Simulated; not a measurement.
`C[SiH]([SiH3])CF` + `C[SiH2]BO` → `C[SiH2]BO[SiH3]` + `C[SiH2]CF`  (cleavage of the Si–Si bond)

Computed with an electronic-structure code on PBE0-D4/def2-TZVP structures; ΔE is electronic, products minus reactants. CCSD(T)/CBS adds triple-zeta CCSD(T) − MP2 to the extrapolated MP2 energy (def2 sets, frozen cores). DFT in def2-TZVPP. B3LYP here is the variant with VWN-RPA as its local correlation; programs differ in this. Each species was taken in one conformer, which may not be the lowest.

```
             level  ΔE (kJ/mol)  difference from CCSD(T)/CBS
         r2SCAN-D4        -71.2                          8.1
           PBE0-D4        -60.3                         19.0
           ωB97M-V        -80.3                         -1.0
            B2PLYP        -85.1                         -5.8
               PBE        -55.1                         24.2
             B3LYP        -82.5                         -3.2
CCSD(T)/def2-TZVPP        -78.6                          0.7
     HF/def2-QZVPP       -110.9                        -31.6
     MP2/CBS(def2)        -85.8                         -6.5
    CCSD/CBS(def2)        -83.2                         -3.9
       CCSD(T)/CBS        -79.3                            0
```

Largest T1 diagnostic among the species: 0.013.

In def2-TZVPP, CCSD(T) changes the Hartree–Fock value by +29.8 kJ/mol (the triples alone add +4.0 kJ/mol) and MP2 changes it by +23.3 kJ/mol. The D4 term adds +4.2 kJ/mol with B3LYP and +2.5 kJ/mol with PBE0; it sums over pairs of atoms, weighted by their polarisabilities, and B3LYP, whose exchange is more repulsive, gets the larger term. From PBE to PBE0 (25 % exact exchange), in def2-TZVPP and without D4, ΔE moves by −7.7 kJ/mol.

CCSD(T)/CBS has its own doubt, a few kJ/mol and more with outer-core shells, so smaller differences from it don't rank the levels.

Wall-clock times of runs on species here (11 to 14 atoms): PBE0-D4/def2-TZVPP single point (4 runs), 1.5 to 3.8 s each; wB97M-V/def2-TZVPP single point (4 runs), 5 to 18 s each; PBE0-D4/def2-TZVP relaxation (4 runs), 17 to 36 s each; CCSD(T)/def2-TZVPP single point (4 runs), 3.3 to 8.8 min each. They ran on 2 to 4 threads of various AMD EPYC and Arm Neoverse processors. The hosts were shared with other jobs. The program was a development build.
